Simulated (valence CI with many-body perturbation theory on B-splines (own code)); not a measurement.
The numbers below are computed, except where a source is named.
# A CI+MBPT run for Bk XVI

Method: configuration interaction combined with many-body perturbation theory (CI+MBPT): four valence electrons over a frozen Dirac-Fock core [Xe] 4f14 5d10, a basis of 7 s, 7 p, 7 d, 7 f, 4 g, 2 h functions for each j, with the one-electron correlation potential Σ1 (screened to all orders), the two-electron term Σ2, the three-electron term Σ3, Breit, model QED; selected single and double excitations, second order for the rest, scaled by the run's own slope (own B-spline code, finite nucleus).

Command, and the settings that its task file holds:

```sh
python run_cv.py task.json out
```

```
atom Bk  Z=97  mass_number=247  rms_radius_fm=5.8153
core [Xe] 4f14 5d10
valence 5f2 6s2
avg = 1
basis = M
beyond = 1
breit = 1
cap = 32000
capref = 2200
cscale = 1
de = 0.0
dress = 0
eps = 2e-08
extrap = 1
h = 0.27
hh = 1
l2 = 3
lcore = 6
maxit = 60
n2 = 5
natural = 1
nlev = 190
nno = [4, 4, 4, 5, 3, 2]
nroot = 40
nsp = [3, 3, 3, 2, 1, 0]
pt2 = 1
qed = 1
rpa = 1
s1 = 1
s2 = 1
s3 = 1
screen = 1
tol = 2e-05
whole = 1
```

It took 5.9 min on 1 thread of Intel(R) Xeon(R) Processor @ 2.30GHz (shared host).

Log. The first blocks belong to the next ion, which gives the ionisation energy. Fields: 2J, parity (1 odd), roots, reference size, generating configurations, candidates as configurations/state functions, variational space P, stored matrix elements, Davidson steps; e2 is the range of second-order energies in hartree. The first line gives the box (bohr), its intervals, the orbitals and the steps of their self-consistent field. Window is the range of levels sought, series limit the energy at which the first omitted orbital would enter, core excitation an estimate of the first excitation out of the core, left out the lowest levels not solved, and shifts from estimates the range by which levels moved from their first estimate, all in cm⁻¹.

```
rmax 11.8 intervals 62 orbitals 61 references ['5f2 6s2', '5f 6s2 6p', '6s2 6p2', '5f3 6s', '5f2 6s 6p'] scf 5 t 1.6
2J=1 par=1 roots 2 ref 22 generators 10 cand 3744/5797 P 1354/2107 nnz 0 it 6
2J=1 par=1 roots 2 ref 22 generators 27 cand 7130/11136 P 2051/3212 nnz 1.5e+06 it 5
   second order: generators 42 cand 8924/13863 e2 -0.00002 -0.00001
2J=5 par=1 roots 2 ref 44 generators 8 cand 4150/10769 P 1364/3115 nnz 1.9e+06 it 6
2J=5 par=1 roots 2 ref 44 generators 20 cand 6325/17387 P 2153/5195 nnz 4.5e+06 it 5
   second order: generators 44 cand 10273/27516 e2 -0.00003 -0.00002
reference levels 1443, estimated 508, window 455319 1/cm; series limit 1354180, core excitation 998367
2J=0 par=0 roots 5 ref 58 generators 19 cand 14865/29882 P 3756/6400 nnz 2.8e+06 it 5
2J=0 par=0 roots 5 ref 58 generators 48 cand 28845/65929 P 6367/11403 nnz 6.7e+06 it 5
   second order: generators 95 cand 52461/125103 e2 -0.00009 -0.00003
2J=6 par=0 roots 6 ref 198 generators 24 cand 20476/184224 P 1350/6396 nnz 4.6e+06 it 6
2J=6 par=0 roots 6 ref 198 generators 61 cand 35607/337235 P 5483/31991 nnz 7.8e+07 it 8
   second order: generators 119 cand 56497/596961 e2 -0.00040 -0.00009
2J=4 par=0 roots 9 ref 200 generators 34 cand 21769/168745 P 1642/6400 nnz 4e+06 it 5
2J=4 par=0 roots 9 ref 200 generators 89 cand 43716/371376 P 6507/31994 nnz 6.9e+07 it 7
   second order: generators 156 cand 67179/634373 e2 -0.00029 -0.00009
2J=8 par=0 roots 7 ref 193 generators 28 cand 22298/221710 P 1370/6395 nnz 4.6e+06 it 7
2J=8 par=0 roots 7 ref 193 generators 69 cand 39267/410056 P 5510/31992 nnz 7.9e+07 it 8
   second order: generators 128 cand 62621/743307 e2 -0.00030 -0.00010
2J=10 par=0 roots 3 ref 141 generators 12 cand 16837/144740 P 1182/6400 nnz 4.9e+06 it 6
2J=10 par=0 roots 3 ref 141 generators 36 cand 31188/311712 P 4301/26679 nnz 6.2e+07 it 7
   second order: generators 67 cand 47105/530300 e2 -0.00017 -0.00012
2J=12 par=0 roots 3 ref 100 generators 10 cand 8166/60384 P 1240/6399 nnz 5.5e+06 it 6
2J=12 par=0 roots 3 ref 100 generators 26 cand 21789/216430 P 4039/25154 nnz 6.3e+07 it 9
   second order: generators 50 cand 36229/385824 e2 -0.00022 -0.00009
2J=2 par=0 roots 4 ref 128 generators 18 cand 16924/86116 P 1777/6399 nnz 3.8e+06 it 5
2J=2 par=0 roots 4 ref 128 generators 47 cand 32457/183925 P 5940/24364 nnz 4.2e+07 it 7
   second order: generators 98 cand 52818/327438 e2 -0.00019 -0.00007
2J=4 par=1 roots 33 ref 63 generators 25 cand 18466/140830 P 1320/6395 nnz 4.8e+06 it 12
...
2J=14 par=1 roots 10 ref 13 generators 28 cand 23449/209255 P 5175/32000 nnz 1e+08 it 10
   second order: generators 91 cand 44655/442420 e2 -0.00021 -0.00007
2J=16 par=1 roots 6 ref 6 generators 5 cand 4159/25729 P 1555/6400 nnz 5.7e+06 it 7
2J=16 par=1 roots 6 ref 6 generators 20 cand 15914/124219 P 4147/23341 nnz 6.4e+07 it 8
   second order: generators 64 cand 37079/323302 e2 -0.00009 -0.00004
2J=18 par=1 roots 1 ref 1 generators 1 cand 1562/8756 P 1117/5103 nnz 5.2e+06 it 4
2J=18 par=1 roots 1 ref 1 generators 5 cand 7956/54513 P 1687/8791 nnz 1.4e+07 it 5
   second order: generators 19 cand 22547/168279 e2 -0.00009 -0.00009
left out: unestimated 651992, estimated 479959, shifts from estimates -59 to 187
operators 12.1
```

The Davidson iterations converged.

No measured levels were compared; by estimate terms of the open shell hold to a few per cent of their energy, and close levels can change places; configurations with another count of f electrons can be misplaced by thousands of cm⁻¹. Among the levels kept, up to 290 cm⁻¹ of a level comes from second order outside the variational space, and about a tenth of that is noise between levels of different J, which matters for small intervals.

```
Valence energy                            : -46.93411 hartree
Ionisation energy                         : 275.98 eV (NIST: 279 ± 14 eV (theoretical))
Reference configurations for the orbitals : 5f2 6s2, 5f 6s2 6p, 6s2 6p2, 5f3 6s, 5f2 6s 6p
Radial orbitals                           : 61
Box radius                                : 11.78 bohr
Largest variational space                 : 32000
Lowest levels                             : (6s^2 6p1/2^2) J=0 0.0, (5f5/2 6s^2 6p1/2) J=3 20397, (5f5/2 6s^2 6p1/2) J=2 28145, (5f7/2 6s^2 6p1/2) J=3 42607, (5f7/2 6s^2 6p1/2) J=4 43855, (5f5/2^2 6s^2) J=4 58680, (5f5/2^2 6s^2) J=2 68189, (5f5/2 5f7/2 6s^2) J=5 74153, (5f5/2 5f7/2 6s^2) J=3 80398, (5f5/2 5f7/2 6s^2) J=4 81902, (5f7/2^2 6s^2) J=6 86840, (5f5/2^2 6s^2) J=0 93719, (5f5/2 5f7/2 6s^2) J=2 94052, (5f7/2^2 6s^2) J=4 98391 cm⁻¹
```

Levels are named by their leading jj configuration (3d3/2^4 stands for four electrons in 3d with j = 3/2), which in mixed levels can hold well under half, so a name can repeat and another be missing.
